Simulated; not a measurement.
Ionisation ladder of calcium, from Ca to Ca19+. Each ion is in the ground configuration listed by NIST, and IE = E(next ion) - E(this ion), with E = 0 for the bare nucleus. Calculated with a radial shooting solver on a logarithmic mesh with Libxc functionals: Dirac Kohn-Sham, exchange-only PBE, spin-unpolarised, spherical densities, finite nucleus; open shells fill j = l - 1/2 first; Fermi nuclear charge, rms radius 3.4776 fm.

species,configuration,E (hartree),"IE, Delta-SCF (eV)","IE, NIST (eV)",kind,error (eV)
Ca,[Ar] 4s2,-679.55644,5.732,6.113,exp.,-0.381
Ca+,[Ar] 4s1,-679.34578,11.500,11.872,exp.,-0.372
Ca2+,[Ar],-678.92318,49.870,50.913,exp.,-1.043
Ca3+,[Ne] 3s2 3p5,-677.09048,66.996,67.273,semi-emp.,-0.277
Ca4+,[Ne] 3s2 3p4,-674.62841,85.209,84.3,semi-emp.,+0.869
Ca5+,[Ne] 3s2 3p3,-671.49705,104.40,108.8,semi-emp.,-4.4
Ca6+,[Ne] 3s2 3p2,-667.66030,125.07,127.2,semi-emp.,-2.1
Ca7+,[Ne] 3s2 3p1,-663.06400,146.02,147.2,exp.,-1.2
Ca8+,[Ne] 3s2,-657.69786,188.62,188.5,semi-emp.,+0.1
Ca9+,[Ne] 3s1,-650.76620,211.04,211.28,semi-emp.,-0.2
Ca10+,[Ne],-643.01064,591.29,591.6,semi-emp.,-0.3
Ca11+,[He] 2s2 2p5,-621.28123,661.29,658,semi-emp.,+3.1
Ca12+,[He] 2s2 2p4,-596.97933,733.91,729,semi-emp.,+5.3
Ca13+,[He] 2s2 2p3,-570.00862,809.00,817,semi-emp.,-8.2
Ca14+,[He] 2s2 2p2,-540.27828,891.41,894.0,semi-emp.,-2.6
Ca15+,[He] 2s2 2p1,-507.51956,971.31,973.7,semi-emp.,-2.4
Ca16+,[He] 2s2,-471.82471,1087.7,1086.8,semi-emp.,+0.9
Ca17+,[He] 2s1,-431.85398,1154.6,1157.7,theory,-3.2
Ca18+,[He],-389.42482,5157.1,5128.9,theory,+28.2
Ca19+,1s1,-199.90478,5439.7,5469.9,theory,-30.2

Reference values: NIST Atomic Spectra Database (exp. = measured, semi-emp. = semi-empirical, theory = theoretical value adopted there). Errors are taken from the NIST values before rounding. The ionisation energy per charge of the ion left behind rises most, in proportion, at Ca18+ ([He]), from 64.142 to 271.43 eV. Against the entries that are not theoretical the mean signed error is -1.0 % and the largest -6.2 %. Spin polarisation and multiplet splitting are left out, so open shells lie too high by an amount that depends on their filling.

Beside tabulated values, note that spin-unpolarised runs miss the spin-polarisation part of the exchange energy of open shells.

Time and hardware: 20 timed runs behind this took 0.01 to 0.07 s of wall time each (median 0.04 s), on one thread (processor not recorded).
